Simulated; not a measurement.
input.yaml

```yaml
crystal:
  periodic: [false, false, false]
  atoms:
    - { symbol: B, position_ang: [-0.61432, 1.09138, -1.12962] }
    - { symbol: C, position_ang: [0.14857, 0.08024, -0.56599] }
    - { symbol: C, position_ang: [0.3087, -0.37556, 0.84201] }
    - { symbol: Cl, position_ang: [-0.60029, -1.91885, 1.13008] }
    - { symbol: H, position_ang: [-1.20334, 1.92374, -1.65138] }
    - { symbol: H, position_ang: [0.71252, -0.53659, -1.26411] }
    - { symbol: H, position_ang: [-1.04032, 1.01587, -0.04255] }
    - { symbol: H, position_ang: [1.34566, -0.60593, 1.08596] }
basis:
  gaussian: { orbitals: "6-31G*" }
hamiltonian:
  xc: r2scan
  dispersion: d4
relax:
  f_tol: 0.02
  max_steps: 50
output:
  orbitals: {}
```

Command:

```bash
$ dft run input.yaml --threads 2 --pin off --max-ram 3072MiB --backend cpu --events-out ev --progress --plain --runs-dir out
```

Hardware: 2 threads of Arm Neoverse V2, on a shared host.

Task: Roughly how long does this run take, and how much memory?

Result: 32 s, with a peak of 0.16 GiB, for 16 ionic steps.
